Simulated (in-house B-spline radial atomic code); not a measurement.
The actinium ion Ac³⁺: [Xe] 4f14 5d10 6s2 6p6

Method: Dirac-Kohn-Sham BLYP, spherical fractional occupations, Fermi nucleus of rms radius 5.66974 fm. Calculated with an all-electron radial atomic-structure program (B-spline basis).

Screening seen three ways: the hydrogenic charge with the same mean radius, Z_r = [3n² - l(l+1)]/(2<r>), the one with the same energy, Z_e = n√(-2ε), and Slater's rules. Values are occupation-weighted means over j. An effective charge above Z reflects the relativistic contraction of the inner shells.

| shell | electrons | ε (eV) | <r> (bohr) | Z_r | Z_e | Slater |
| --- | --- | --- | --- | --- | --- | --- |
| 1s | 2 | -106790 | 0.01434 | 104.64 | 88.59 | 88.70 |
| 2s | 2 | -19713 | 0.05946 | 100.91 | 76.13 | 84.85 |
| 2p | 6 | -16838 | 0.05487 | 91.12 | 70.36 | 84.85 |
| 3s | 2 | -4930.9 | 0.1547 | 87.29 | 57.11 | 77.75 |
| 3p | 6 | -4111 | 0.1573 | 79.46 | 52.15 | 77.75 |
| 3d | 10 | -3244.4 | 0.1442 | 72.81 | 46.33 | 67.85 |
| 4s | 2 | -1240.8 | 0.3376 | 71.08 | 38.20 | 61.25 |
| 4p | 6 | -968.47 | 0.3604 | 63.81 | 33.75 | 61.25 |
| 4d | 10 | -648.57 | 0.3776 | 55.62 | 27.62 | 49.85 |
| 4f | 14 | -320.92 | 0.3793 | 47.46 | 19.43 | 38.45 |
| 5s | 2 | -282.92 | 0.7149 | 52.46 | 22.80 | 31.35 |
| 5p | 6 | -199.51 | 0.8011 | 45.56 | 19.15 | 31.35 |
| 5d | 10 | -101.23 | 0.9622 | 35.86 | 13.64 | 17.85 |
| 6s | 2 | -61.623 | 1.592 | 33.93 | 12.77 | 11.25 |
| 6p | 6 | -41.467 | 1.92 | 27.60 | 10.47 | 11.25 |

The least bound orbital is 6p3/2 at -39.12 eV, and it is also the most diffuse (<r> = 1.99 bohr).

Spin-orbit splittings of the orbital energies (j = l + 1/2 above j = l - 1/2 when positive): 2p 3250 eV, 3p 742.1 eV, 3d 153.1 eV, 4p 190.1 eV, 4d 35.25 eV, 4f 8.878 eV, 5p 42.72 eV, 5d 6.186 eV, 6p 7.046 eV.

For the 1s electron the small component carries 11.8 % of the norm, the zero-frequency Breit interaction raises the level by 455.4 eV, self-energy by 306.7 eV, and vacuum polarisation lowers it by 72.95 eV.

Run time: the run behind this took 1.7 s of wall time on one thread (processor not recorded).
